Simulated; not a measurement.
The input (input.yaml):

```yaml
crystal:
  periodic: [false, false, false]
  atoms:
    - { symbol: B, position_ang: [-1.5364, 1.68608, -0.11109] }
    - { symbol: "N", position_ang: [-0.73118, 0.52175, -0.23478] }
    - { symbol: Si, position_ang: [0.43348, -0.53517, -0.00635] }
    - { symbol: "N", position_ang: [1.59163, -1.71224, 0.13648] }
    - { symbol: H, position_ang: [-1.26233, 2.52628, 0.64943] }
    - { symbol: H, position_ang: [-2.46493, 1.73103, -0.81279] }
    - { symbol: H, position_ang: [2.35647, -1.65843, 0.80986] }
    - { symbol: H, position_ang: [1.61326, -2.5593, -0.43075] }
total_charge: 1
magnetization:
  spin_polarized: true
basis:
  gaussian: { orbitals: def2-SVP }
hamiltonian:
  xc: pbe0
  dispersion: d4
relax:
  f_tol: 0.02
  max_steps: 50
```

Launched with:

```bash
$ dft run input.yaml --threads 2 --pin off --max-ram 3072MiB --backend cpu --events-out ev --progress --plain --runs-dir out
```

Hardware: 2 threads of AMD EPYC 9R14 (Zen 4), with other jobs on the host.

Task: Roughly how long does this run take, and how much memory?

Result: 28 s, with a peak of 0.22 GiB, for 16 ionic steps.
